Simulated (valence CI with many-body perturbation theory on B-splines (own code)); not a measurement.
# Basis-set convergence for Th⁶⁷⁺

Computed by configuration interaction combined with many-body perturbation theory (CI+MBPT): five valence electrons over a frozen Dirac-Fock core [Ar], radial functions for each j: 7 s, 7 p, 8 d, 6 f, 4 g, 1 h, with the one-electron correlation potential Σ1 (screened to all orders), the two-electron term Σ2, the three-electron term Σ3, Breit, model QED; selected single and double excitations, second order for the rest, scaled by the run's own slope (own B-spline code, finite nucleus).

No measured spectrum was set against this ion. As an estimate, large intervals hold to a few tenths of a per cent, small ones and those within an open d or f shell to about a per cent. The list stops below the first excitations out of the core. Only levels of the ground parity were solved; by the run's estimate the other parity begins above the list, which can be wrong where configurations are misplaced.

The reference run has the lowest level (3d3/2^4 3d5/2) J=5/2 and an ionisation energy of 7814.85 eV. Its largest variational space holds 19999 state functions.

Levels are named by their leading jj configuration (3d3/2^4 stands for four electrons in 3d with j = 3/2), which in mixed levels can hold well under half, so a name can repeat and another be missing. Letters in brackets count levels of one name in rising energy.

Changed runs:
A. basis 6 s, 6 p, 5 d, 5 f, 1 g
B. basis 5 s, 5 p, 4 d, 4 f

Excitation energies of the reference run in cm⁻¹, and shifts in cm⁻¹:

| Level | Reference | A | B |
| --- | --- | --- | --- |
| (3d3/2^3 3d5/2^2) J=5/2 [a] | 1319820 | -277 | -620 |
| (3d3/2^3 3d5/2^2) J=7/2 [a] | 1429850 | -97 | +134 |
| (3d3/2^3 3d5/2^2) J=11/2 | 1433530 | +20 | +209 |
| (3d3/2^3 3d5/2^2) J=3/2 [a] | 1457350 | -125 | +58 |
| (3d3/2^3 3d5/2^2) J=9/2 | 1501950 | -10 | +610 |
| (3d3/2^3 3d5/2^2) J=5/2 [b] | 1549280 | +28 | +941 |
| (3d3/2^3 3d5/2^2) J=7/2 [b] | 1590610 | +54 | +987 |
| (3d3/2^3 3d5/2^2) J=1/2 | 1607840 | -16 | +999 |
| (3d3/2^3 3d5/2^2) J=3/2 [b] | 1797740 | +169 | +1550 |
| Ionisation energy (eV) | 7814.85 | -0.10 | -0.21 |

Run times: 3 timed runs behind this took 26 to 56 s of wall time each, on one thread of Intel Xeon Platinum 8259CL (Skylake/Cascade Lake). The hosts were shared, so the times are rough.
